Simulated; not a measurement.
Consider the ligand exchange at the Si–Cl bond: `C[SiH](Cl)Br` + `BO` → `BO[SiH](C)Br` + HCl.

Calculated with an electronic-structure code (gas phase, PBE0-D4/def2-TZVP geometries, no zero-point term in ΔE). CCSD(T)/CBS adds triple-zeta CCSD(T) − MP2 to the extrapolated MP2 energy (def2 sets, frozen cores). This one scheme is used for every species. DFT in def2-TZVPP. B3LYP here is the variant with VWN-RPA as its local correlation; programs differ in this. For Br outer-core shells are correlated without core-valence functions, which leaves a few kJ/mol of doubt a bond. Scalar relativity is left out up to krypton. One conformer a species, not always the lowest.

Task: Is it downhill or uphill in electronic energy at CCSD(T)/CBS, and by how much? (Estimate.)

Result: The calculation gave: Uphill: ΔE = +1.0 kcal/mol.

Task: What do these levels give: PBE-D4, B3LYP-D4, ωB97X-V, ωB97M-V, B2PLYP, CCSD/def2-TZVPP, CCSD(T)/def2-TZVPP, HF/def2-QZVPP, MP2/def2-QZVPP, HF/CBS(def2), MP2/CBS(def2), CCSD/CBS(def2)? (Estimate.)

Result: The calculation gave: PBE-D4 3.6, B3LYP-D4 0.7, ωB97X-V 1.4, ωB97M-V 1.6, B2PLYP 1.0, CCSD/def2-TZVPP -0.1, CCSD(T)/def2-TZVPP 0.3, HF/def2-QZVPP -1.3, MP2/def2-QZVPP 1.6, HF/CBS(def2) -1.4, MP2/CBS(def2) 2.0, CCSD/CBS(def2) 0.6 kcal/mol.

Largest T1 diagnostic among the species: 0.014.

From PBE to PBE0 (25 % exact exchange), in def2-TZVPP and without D4, ΔE moves by −0.7 kcal/mol. In def2-TZVPP, CCSD(T) changes the Hartree–Fock value by +1.3 kcal/mol (the triples alone add +0.4 kcal/mol) and MP2 changes it by +2.3 kcal/mol.

Wall times of runs on species here (2 to 11 atoms): PBE-D4/def2-TZVPP single point (4 runs), 0.25 to 2.3 s each; B97M-V/def2-TZVPP single point (3 runs), 0.7 to 4.8 s each; PBE0-D4/def2-TZVP vibrational analysis (3 runs), 1.5 to 94 s each; CCSD(T)/def2-TZVPP single point (4 runs), 0.25 s to 3 min each. They ran on 2 to 4 threads of Intel Xeon Platinum 8488C (where recorded). Some hosts were shared, and the program was a development build.
